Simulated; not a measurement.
Ir3.25+, 73.75 electrons, occupied as [Xe] 4f14 5d(up 3.75, down 2) (fractional occupations, a model configuration). All-electron calculation, scalar-relativistic Kohn-Sham, PBEsol, spin-polarised, spherical densities, point nucleus. Program: a radial shooting solver on a logarithmic mesh with Libxc functionals.

Unscreened Slater integrals over Kohn-Sham orbitals (cm^-1). They are taken over the spin-up orbitals.

\begin{tabular}{lr}
integral & value \\ \hline
F0(5d,5d) & 130030 \\
F2(5d,5d) & 68291 \\
F4(5d,5d) & 45442 \\
F0(5d,5p) & 147260 \\
F2(5d,5p) & 73360 \\
G1(5d,5p) & 88118 \\
G3(5d,5p) & 54665 \\
F0(5d,4f) & 167110 \\
F2(5d,4f) & 39558 \\
F4(5d,4f) & 18546 \\
G1(5d,4f) & 13513 \\
G3(5d,4f) & 12520 \\
G5(5d,4f) & 9959.7 \\
F0(5p,5p) & 175650 \\
F2(5p,5p) & 94860 \\
F0(5p,4f) & 215790 \\
F2(5p,4f) & 67736 \\
G2(5p,4f) & 27020 \\
G4(5p,4f) & 22530 \\
F0(4f,4f) & 376130 \\
F2(4f,4f) & 185060 \\
F4(4f,4f) & 117450 \\
F6(4f,4f) & 84892 \\
\end{tabular}

Derived for the open shells (J is the average intra-shell exchange parameter used in DFT+U). 5d: Racah B = F2/49 - 5 F4/441 = 878.5 cm^-1, C = 35 F4/441 = 3607 cm^-1, C/B = 4.11, F4/F2 = 0.665, J = (F2 + F4)/14 = 8124 cm^-1.

The calculation behind this took 0.33 s of wall time on one thread (processor not recorded).
